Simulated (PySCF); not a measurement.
Input for PySCF:
```python
from pyscf import gto, scf, dft
from pyscf.prop import polarizability

mol = gto.Mole()
mol.atom = '''
    O     1.63775832   -0.46100503   -0.44317007
    Si    0.12050648   -0.26971536    0.02240933
    F    -0.06135595   -0.77015572    1.52532272
    F    -0.68454838   -1.33585848   -0.82739633
    Cl   -0.61542772    1.55335646   -0.17417586
    H     2.38625293    0.01112302   -0.08871797
'''
mol.basis = '6-31g*'
mol.verbose = 4
mol.build()

mf = dft.RKS(mol)
mf.xc = 'camb3lyp'
mf.kernel()
alpha = mf.Polarizability().polarizability()[2, 2]
print('alpha_zz =', alpha)
```

Q: What dipole moment does CAMB3LYP/6-31G*, polarisability run with PySCF give?

A: 2.58 D

Q: Estimate the number of basis functions that CAMB3LYP/6-31G*, polarisability returns for this input.

A: 80

Q: Give the polarisability along z at the level CAMB3LYP/6-31G*, polarisability.

A: 23.1 bohr³

Q: Give the nuclear repulsion energy at the level CAMB3LYP/6-31G*, polarisability.

A: 323.5893 Eh

Q: What is the computed HOMO-LUMO gap (CAMB3LYP/6-31G*, polarisability)?

A: 12.97 eV

Q: Estimate the Mulliken (on the basis functions themselves) charges in atom order that CAMB3LYP/6-31G*, polarisability returns for this input.

A: O1 -0.66, Si2 1.12, F3 -0.37, F4 -0.36, Cl5 -0.18, H6 0.45

Q: Roughly what does it cost on one core?

A: very roughly 50 core-seconds.
